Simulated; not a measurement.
Stretching the Be1–I3 bond in BeBrI (SMILES [Br][Be][I]) (multiplicity 1 held, fragments rigid). Energies count from the point at 2.165 Å.
Geometry at that point (charge 0, multiplicity 1):
```xyz
3

Be     0.00000     0.00000    -0.50334
Br     0.00000     0.00000    -2.45917
I      0.00000     0.00000     1.66197
```

Restricted levels (R-, RO-) in cc, def2 and unpolarised 6-31G sets keep to the state of the molecule at rest. U- levels take the lowest unrestricted solution at each point, which mixes spins at long bonds. Levels need not reach the same state.

Correlated levels freeze the cores. Filled d and f shells under p-block atoms count as core.

Programs: an electronic-structure code with Gaussian orbitals.  In def2 rows elements past Kr take small-core potentials, without spin–orbit coupling.

One of these levels gives 455.9 kJ/mol for the energy at R = 6.929 Å. Which one is it?
A) U-SCS-MP2/def2-SVPD
B) U-HF/def2-SVPD
C) R-CCSD(T)/def2-SVPD
D) R-MP2/def2-SVPD

D, R-MP2/def2-SVPD. The others give 304.4 (U-HF/def2-SVPD), 375.0 (U-SCS-MP2/def2-SVPD), 223.4 (R-CCSD(T)/def2-SVPD). The R-CCSD(T) value is a failure of the method and not the bond's true energy: at so long a bond the triples correction on a closed-shell reference overshoots and pulls the energy far too low.

Doubts at one or more of the structures used: a spin-contaminated determinant (U-HF/def2-SVPD, U-SCS-MP2/def2-SVPD); a restricted determinant that unrestricted orbitals would lower (R-MP2/def2-SVPD, R-CCSD(T)/def2-SVPD); other coupled-cluster roots lie near (R-CCSD(T)/def2-SVPD); T1 above 0.05 (R-CCSD(T)/def2-SVPD).
